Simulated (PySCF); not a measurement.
PySCF input:

```python
from pyscf import gto, scf, dft

mol = gto.M(
    atom='''
    Se   -2.02325987   -0.96109939   -0.25137356
    Se    0.08128135   -1.00791912    0.42278854
    I     1.24579755    1.26314396   -0.10996433
    ''',
    basis='def2-tzvpd',
    ecp='def2-tzvp',
    charge=0,
    spin=1,
    verbose=4,
)

mf = dft.UKS(mol, xc='m062x').density_fit(auxbasis='def2-universal-jkfit')
mf.grids.level = 4
mf.conv_tol = 1e-9
mf.max_cycle = 100
mf.max_memory = 1500
mf.kernel()
if not mf.converged:
    mf = mf.newton()
    mf.kernel(mf.make_rdm1())
for _ in range(2):
    mo, _, stable, _ = mf.stability(return_status=True)
    if stable:
        break
    mf.kernel(mf.make_rdm1(mo, mf.mo_occ))
mf.analyze()
```

### Question
What final total energy does it print?

### Answer
-5100.81093 Eh (M06-2X/def2-TZVPD).

It need not be the lowest isomer of its formula.
